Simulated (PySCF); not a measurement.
Intended: C4H14B2, singlet, geometry from GFN2-xTB, SVWN5/6-31G (PySCF).

Input for PySCF:
```python
from pyscf import gto, scf, dft

mol = gto.Mole()
mol.atom = '''
B     0.92298698   -0.01271964   -0.00072421
B    -0.92298698    0.01271964    0.00072421
H     0.01321611    0.95939326   -0.00668840
C     1.76717295   -0.01484870    1.36197088
H     2.40576527   -0.89396417    1.43093355
H     1.14819008   -0.00009016    2.25586230
H     2.42975092    0.84721944    1.41879491
C     1.76477195   -0.03382487   -1.36474219
H     2.40325262   -0.91382284   -1.42258707
H     2.42723826    0.82736077   -1.43472571
H     1.14421571   -0.03150138   -2.25766101
H    -0.01321611   -0.95939326    0.00668840
C    -1.76477195    0.03382487    1.36474219
H    -2.42723826   -0.82736077
H    -2.40325262    0.91382284    1.42258707
H    -1.14421571    0.03150138    2.25766101
C    -1.76717295    0.01484870   -1.36197088
H    -2.42975092   -0.84721944   -1.41879491
H    -1.14819008    0.00009016   -2.25586230
H    -2.40576527    0.89396417   -1.43093355
'''
mol.basis = '6-31g'
mol.charge = 0
mol.spin = 0
mol.verbose = 4
mol.build()

mf = dft.RKS(mol)
mf.xc = 'lda,vwn'
mf.kernel()
```

What the program printed (banner, timings and long lists left out):

```
Traceback (most recent call last):
  File "input.py", line 30, in <module>
  File "site-packages/pyscf/gto/mole.py", line 2558, in build
  File "site-packages/pyscf/gto/mole.py", line 394, in format_atom
  File "site-packages/pyscf/gto/mole.py", line 394, in <listcomp>
  File "site-packages/pyscf/gto/mole.py", line 372, in str2atm
ValueError: Coordinates error in H    -2.42723826   -0.82736077
```

Question: Diagnose this run.

Answer: The z coordinate of atom 14 was lost. The program stops before any SCF cycle: `ValueError: Coordinates error in H    -2.42723826   -0.82736077`. Mend: give three coordinates.
```diff
 mol.atom = '''
-B     0.92298698   -0.01271964   -0.00072421
-B    -0.92298698    0.01271964    0.00072421
-H     0.01321611    0.95939326   -0.00668840
-C     1.76717295   -0.01484870    1.36197088
-H     2.40576527   -0.89396417    1.43093355
-H     1.14819008   -0.00009016    2.25586230
-H     2.42975092    0.84721944    1.41879491
-C     1.76477195   -0.03382487   -1.36474219
-H     2.40325262   -0.91382284   -1.42258707
-H     2.42723826    0.82736077   -1.43472571
-H     1.14421571   -0.03150138   -2.25766101
-H    -0.01321611   -0.95939326    0.00668840
-C    -1.76477195    0.03382487    1.36474219
-H    -2.42723826   -0.82736077
-H    -2.40325262    0.91382284    1.42258707
-H    -1.14421571    0.03150138    2.25766101
-C    -1.76717295    0.01484870   -1.36197088
-H    -2.42975092   -0.84721944   -1.41879491
-H    -1.14819008    0.00009016   -2.25586230
-H    -2.40576527    0.89396417   -1.43093355
+    B     0.922987   -0.012720   -0.000724
+    B    -0.922987    0.012720    0.000724
+    H     0.013216    0.959393   -0.006688
+    C     1.767173   -0.014849    1.361971
+    H     2.405765   -0.893964    1.430934
+    H     1.148190   -0.000090    2.255862
+    H     2.429751    0.847219    1.418795
+    C     1.764772   -0.033825   -1.364742
+    H     2.403253   -0.913823   -1.422587
+    H     2.427238    0.827361   -1.434726
+    H     1.144216   -0.031501   -2.257661
+    H    -0.013216   -0.959393    0.006688
+    C    -1.764772    0.033825    1.364742
+    H    -2.427238   -0.827361    1.434726
+    H    -2.403253    0.913823    1.422587
+    H    -1.144216    0.031501    2.257661
+    C    -1.767173    0.014849   -1.361971
+    H    -2.429751   -0.847219   -1.418795
+    H    -1.148190    0.000090   -2.255862
+    H    -2.405765    0.893964   -1.430934
 '''
```
The mended run converges to -208.38830 Eh.
